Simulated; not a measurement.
Consider the cleavage of the Si–B bond: `[SiH3][SiH2]BC=S` + `BN[SiH2]Cl` → `BN([SiH2][SiH3])[SiH2]Cl` + `BC=S`.

Gas-phase electronic energies from the program, PBE0-D4/def2-TZVP geometries. CBS: MP2 limit from def2 TZ/QZ plus the TZ coupled-cluster correction, frozen cores. This one scheme is used for every species. One conformer a species, not always the lowest. Close contacts that the SMILES don't draw, and that count in the energies: S···B 2.18 Å in `[SiH3][SiH2]BC=S`; S···B 2.17 Å in `BC=S`.

| level | ΔE (eV) |
| --- | --- |
| SCS-MP2/def2-TZVPP | -0.45 |
| HF/def2-QZVPP | -0.49 |

Problem. What does CCSD(T)/CBS give? (Estimate.)

Solution. Computed: -0.37 eV. The listed levels differ from it by -0.08, -0.12 eV.

Largest T1 diagnostic among the species: 0.021, so the coupled-cluster value is less sure than usual.

From PBE to PBE0 (25 % exact exchange), in def2-TZVPP and without D4, ΔE moves by −0.08 eV. The D4 term adds −0.08 eV with B3LYP and −0.05 eV with PBE0; it sums over pairs of atoms, weighted by their polarisabilities, and B3LYP, whose exchange is more repulsive, gets the larger term. In def2-TZVPP, CCSD(T) changes the Hartree–Fock value by +0.10 eV (the triples alone add +0.02 eV) and MP2 changes it by +0.06 eV.

B3LYP here is the variant with VWN-RPA as its local correlation; programs differ in this.

CCSD(T)/CBS has its own doubt, a few kJ/mol and more with outer-core shells, so smaller differences from it don't rank the levels.

Wall times of runs on species here (6 to 15 atoms): PBE0-D4/def2-TZVPP single point (4 runs), 0.75 to 6.5 s each on 2 to 4 threads, plus one NVIDIA H100 GPU for one of the runs; CCSD(T)/def2-QZVPP single point, 3.9 min on 2 threads. They ran on various AMD EPYC, Arm Neoverse and Intel Xeon processors (where recorded). Some hosts and some GPUs were shared, so the times are rough. The program was a development build.
